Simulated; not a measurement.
Task: The mean radii <r> (bohr) of the occupied orbitals of an atom or ion are listed with their occupations. All-electron calculation, Dirac Kohn-Sham, PBE, spin-unpolarised, spherical densities, finite nucleus; Fermi nuclear charge, rms radius of each element as measured or else 0.836 A^(1/3) + 0.57 fm. Program: a radial shooting solver on a logarithmic mesh with Libxc functionals.

| orbital | occ. | <r> |
|---|---|---|
| 1s1/2 | 2 | 0.01388 |
| 2s1/2 | 2 | 0.05749 |
| 2p1/2 | 2 | 0.04659 |
| 2p3/2 | 4 | 0.05668 |
| 3s1/2 | 2 | 0.1495 |
| 3p1/2 | 2 | 0.1404 |
| 3p3/2 | 4 | 0.1586 |
| 3d3/2 | 4 | 0.1368 |
| 3d5/2 | 6 | 0.1421 |
| 4s1/2 | 2 | 0.3240 |
| 4p1/2 | 2 | 0.3221 |
| 4p3/2 | 4 | 0.3571 |
| 4d3/2 | 4 | 0.3529 |
| 4d5/2 | 6 | 0.3632 |
| 4f5/2 | 6 | 0.3491 |
| 4f7/2 | 8 | 0.3539 |
| 5s1/2 | 2 | 0.6375 |
| 5p1/2 | 2 | 0.6530 |
| 5p3/2 | 1 | 0.7071 |

Name the element and its charge. Open shells, if any, fill j = l - 1/2 first.

Result: Z = 91, protactinium, charge +26: Pa26+ in [Kr] 4d10 4f14 5s2 5p3. The 1s radius gives Z: for a bare nucleus <r> = (2 gamma + 1)/(2Z) with gamma = sqrt(1 - (Z/c)^2), 0.01371 bohr for Z = 91, and screening makes it slightly larger (0.01388 here). The occupations add up to 65, and the charge is Z minus that.

The calculation behind this took 0.14 s on one thread (processor not recorded).
